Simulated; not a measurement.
One change: `FB([SiH3])[SeH]` becomes `CB(F)[SiH3]`.

PBE0-D4/def2-TZVP geometries, multiplicity 1. Each molecule was computed in one conformer, which needn't be the lowest.

Scalar relativity is left out up to krypton.

```tsv
property	`FB([SiH3])[SeH]`
LUMO energy (PBE/def2-TZVPP) / eV	-2.36
size of the dipole moment (PBE/def2-TZVPP) / D	0.64
HOMO–LUMO gap (PBE0/def2-TZVPP) / eV	6.36
LUMO energy (B3LYP/def2-TZVPP) / eV	-1.65
size of the dipole moment (ωB97M-V/def2-TZVPP) / D	0.46
LUMO energy (ωB97M-V/def2-TZVPP) / eV	0.50
```

Give the same properties after the change, and the shifts. (Estimate.)

The program gave:
```csv
property,`CB(F)[SiH3]`,shift
LUMO energy (PBE/def2-TZVPP) / eV,-2.19,0.17
size of the dipole moment (PBE/def2-TZVPP) / D,1.31,0.67
HOMO–LUMO gap (PBE0/def2-TZVPP) / eV,6.73,0.37
LUMO energy (B3LYP/def2-TZVPP) / eV,-1.42,0.23
size of the dipole moment (ωB97M-V/def2-TZVPP) / D,1.33,0.87
LUMO energy (ωB97M-V/def2-TZVPP) / eV,0.79,0.29
```

With PBE0 the HOMO falls by 0.10 eV and the LUMO rises by 0.27 eV, so the gap widens by about 0.37 eV. PBE moves the HOMO by 0.10 eV and ωB97M-V by -0.15 eV. Dipoles are sizes alone; their direction can turn.

B3LYP here is the variant with VWN-RPA as its local correlation; programs differ in this.

Spin–orbit coupling is left out; it splits and shifts lone-pair levels of the heavy atoms by tenths of an eV.

Positive LUMOs are unbound, so they and the gaps depend on the basis.

Wall-clock times of runs on species here (8 to 10 atoms): PBE0-D4/def2-TZVPP single point (2 runs), 3.4 to 3.9 s each on 2 to 4 threads; B97M-V/def2-TZVPP single point, 12 s on 2 threads; PBE0-D4/def2-TZVP relaxation (2 runs), 22 to 29 s each on 2 to 4 threads; PBE0-D4/def2-TZVP vibrational analysis, 2.4 min on 2 threads. The processor was Arm Neoverse V1 (where recorded). Some hosts were shared with other jobs. The program was a development build.
